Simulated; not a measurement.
Reaction (redistribution): `[F][GeH2][O]C(F)(F)F` + `BO[SiH2][GeH3]` → `BO[SiH2][GeH2][F]` + `FC(F)(F)[O][GeH3]`

Calculated with an electronic-structure code (gas phase, PBE0-D4/def2-TZVP geometries, no zero-point term in ΔE). CBS: MP2 limit from def2 TZ/QZ plus the TZ coupled-cluster correction, frozen cores. DFT in def2-TZVPP. B3LYP here is the variant with VWN-RPA as its local correlation; programs differ in this. For Ge outer-core shells are correlated without core-valence functions, which leaves a few kJ/mol of doubt a bond. Scalar relativity is left out up to krypton. Each species was taken in one conformer, which may not be the lowest.

```json
{"level": "PBE-D4", "ΔE (kcal/mol)": "3.8"}
{"level": "r2SCAN-D4", "ΔE (kcal/mol)": "4.4"}
{"level": "B2PLYP", "ΔE (kcal/mol)": "3.4"}
{"level": "PBE0", "ΔE (kcal/mol)": "3.8"}
{"level": "B3LYP", "ΔE (kcal/mol)": "2.6"}
{"level": "CCSD(T)/def2-TZVPP", "ΔE (kcal/mol)": "4.6"}
{"level": "MP2/def2-QZVPP", "ΔE (kcal/mol)": "4.5"}
{"level": "MP2/CBS(def2)", "ΔE (kcal/mol)": "4.5"}
```

Question: What does CCSD(T)/CBS give? (Best estimate.)

Answer: Computed: +4.4 kcal/mol. The listed levels differ from it by -0.6, 0.0, -1.0, -0.6, -1.8, 0.2, 0.1, 0.1 kcal/mol.

Largest T1 diagnostic among the species: 0.013.

In def2-TZVPP, CCSD(T) changes the Hartree–Fock value by +2.0 kcal/mol (the triples alone add +0.3 kcal/mol) and MP2 changes it by +2.1 kcal/mol.

CCSD(T)/CBS has its own doubt, a few kJ/mol and more with outer-core shells, so smaller differences from it don't rank the levels.

Wall times of runs on species here (9 to 11 atoms): PBE-D4/def2-TZVPP single point (4 runs), 2.8 to 6 s each on 2 to 4 threads; CCSD(T)/def2-TZVPP single point (4 runs), 24 s to 6.7 min each on 2 to 4 threads, plus one NVIDIA H100 GPU for one of the runs. They ran on AMD EPYC 7R13 or Arm Neoverse V1. The hosts and some GPUs were shared, and the program was a development build.
